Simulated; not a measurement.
Input (SVWN5/def2-TZVP) for GaCl in its triplet state, an excited state (the ground state is a closed-shell singlet):

Input:
```yaml
crystal:
  periodic: [false, false, false]
  atoms:
    - {symbol: Ga, position_ang: [-0.00000000, -0.00000000, -0.77799776]}
    - {symbol: Cl, position_ang: [0.00000000, 0.00000000, 1.41870179]}
basis:
  gaussian:
    orbitals: def2-TZVP
hamiltonian:
  xc: {name: SVWN5}
magnetization: {spin_polarized: true, initial_magnetization: 2}
relax: {f_tol: 0.003, max_steps: 100}
```

End of the output:

```
reference -64776.71527170 eV, -2380.5003790003 hartree; 25, 23 occupied and 60, 62 virtual orbitals, 624 factors
relax step   3: F+E_penalty+E_count = -64776.71524740 eV  Δ(F+E_penalty+E_count) = -2.253e-3 eV  max|allowed force component| = 2.833e-2 eV/Å  Δτ_max = 0.0107 Å  (27 SCF iters, accepted)
these checks for a lower state are left out or cut short: starts, cluster_reference, orbital_swaps, neighbouring_geometries, increment
integrals: 0.02 GiB planned
624 factors; their error is unknown
mean field: 0.21 GiB planned
mean field -64776.71527612 eV, -2380.5003791630 hartree, gradient 5.8e-5 eV, S^2 2.001612; 0 other end points of the search recorded, 0 dependent functions left out
the calculation of the forces begins
reference -64776.71530043 eV, -2380.5003800561 hartree; 25, 23 occupied and 60, 62 virtual orbitals, 624 factors
relax step   4: F+E_penalty+E_count = -64776.71527612 eV  Δ(F+E_penalty+E_count) = -2.872e-5 eV  max|allowed force component| = 7.506e-3 eV/Å  Δτ_max = 0.0014 Å  (21 SCF iters, accepted)
these checks for a lower state are left out or cut short: starts, cluster_reference, orbital_swaps, neighbouring_geometries, increment
integrals: 0.02 GiB planned
624 factors; their error is unknown
mean field: 0.21 GiB planned
mean field -64776.71527830 eV, -2380.5003792429 hartree, gradient 1.2e-5 eV, S^2 2.001612; 0 other end points of the search recorded, 0 dependent functions left out
the calculation of the forces begins
reference -64776.71530260 eV, -2380.5003801360 hartree; 25, 23 occupied and 60, 62 virtual orbitals, 624 factors
relax step   5: F+E_penalty+E_count = -64776.71527830 eV  Δ(F+E_penalty+E_count) = -2.175e-6 eV  max|allowed force component| = 9.732e-6 eV/Å  Δτ_max = 0.0003 Å  (20 SCF iters, accepted)
integrals: 0.02 GiB planned
624 factors; their error is unknown
mean field: 0.21 GiB planned
mean field evaluation 96: about -64776.7062 eV, gradient 1.6e0 eV
mean field evaluation 128: about -64774.3244 eV, gradient 2.4e0 eV
mean field -64776.71527830 eV, -2380.5003792429 hartree, gradient 1.2e-5 eV, S^2 2.001612; 5 other end points of the search recorded, 0 dependent functions left out
the calculation of the forces begins
reference -64776.71530260 eV, -2380.5003801360 hartree; 25, 23 occupied and 60, 62 virtual orbitals, 624 factors
Total energy: -64776.71530260 eV, -2380.5003801360 hartree
Atom 0 at    -0.000000    -0.000000    -0.751758 Å, force     0.000000    -0.000000     0.000010 eV/Å
Atom 1 at     0.000000     0.000000     1.392462 Å, force     0.000000     0.000000    -0.000010 eV/Å
Dipole moment:    -0.000000    -0.000000    -0.243163 e Å
```
